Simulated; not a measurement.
Dispersion coefficients C6 (hartree bohr^6) between ground-configuration atoms and ions, from the Casimir-Polder integral (3/pi) of alpha_A(iw) alpha_B(iw). Method: scalar-relativistic Kohn-Sham, LB94 model potential, spin-polarised, spherical densities, finite nucleus; open shells are filled with parallel spins first (spin-orbit coupling, left out, can overturn this in heavy ions); Fermi nuclear charge, rms radius of each element as measured or else 0.836 A^(1/3) + 0.57 fm; computed with a radial shooting solver on a logarithmic mesh with Libxc functionals. Response by self-consistent Sternheimer equations with the Hartree and adiabatic LDA kernel, the relativistic mass of each level held fixed and spin-orbit coupling left out. For heavy and open-shell atoms this level of theory can miss by tens of per cent.

| C6 | Ni2+ | Bh | Pa | Hg | Cf2+ | Cd+ |
|---|---|---|---|---|---|---|
| Ni2+ | 8.355 |  |  |  |  |  |
| Bh | 59.39 | 540.3 |  |  |  |  |
| Pa | 93.28 | 974.1 | 1949 |  |  |  |
| Hg | 42.56 | 371.8 | 654.4 | 257.6 |  |  |
| Cf2+ | 25.12 | 186.5 | 300.8 | 132.7 | 76.17 |  |
| Cd+ | 27.25 | 234.3 | 412.2 | 162.6 | 84.68 | 102.8 |

Static polarisabilities (bohr^3): Ni2+ ([Ar] 3d8) 2.987, Bh ([Rn] 5f14 6d5 7s2) 44.03, Pa ([Rn] 5f2 6d1 7s2) 121.9, Hg ([Hg]) 27.73, Cf2+ ([Rn] 5f10) 10.49, Cd+ ([Kr] 4d10 5s1) 17.83. The combination rule 2 Ca Cb / ((alpha_b/alpha_a) Ca + (alpha_a/alpha_b) Cb) gives 56.49 for Bh-Ni2+, against 59.39 from the integral.

Time and hardware: 6 timed runs behind this took 0.71 to 2.7 s of wall time each (median 2.1 s), on one thread (processor not recorded).
